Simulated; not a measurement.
Initial-state core-level shifts of the nobelium ion No2+ when its valence configuration changes from [Rn] 5f14. Method: scalar-relativistic Kohn-Sham, PBEsol, spin-unpolarised, spherical densities, point nucleus; computed with a radial shooting solver on a logarithmic mesh with Libxc functionals. Shifts are changes of the shell-averaged eigenvalues in eV (positive: less bound).

| valence | 2s | 3s | 6s | 6p |
|---|---|---|---|---|
| 5f13 6d1 | -6.061 | -6.386 | -4.312 | -3.282 |
| 5f13 7s1 | -7.660 | -7.959 | -5.972 | -4.799 |
| 5f13.5 6d0.5 | -2.994 | -3.149 | -2.169 | -1.662 |
| 5f12 6d1 7s1 | -14.144 | -14.828 | -10.293 | -8.018 |
| 5f13.5 7p0.5 | -4.660 | -4.797 | -3.895 | -3.291 |
| 5f12 7s2 | -16.002 | -16.652 | -12.150 | -9.694 |
| 5f13 7p1 | -9.483 | -9.771 | -7.818 | -6.570 |
| 5f11 6d1 7s2 | -22.844 | -23.937 | -16.438 | -12.838 |
| 5f12 7p2 | -19.530 | -20.165 | -15.664 | -13.044 |

Run times: 10 timed runs behind this needed 0.17 to 0.19 s of wall time each (median 0.18 s), on one thread (processor not recorded).
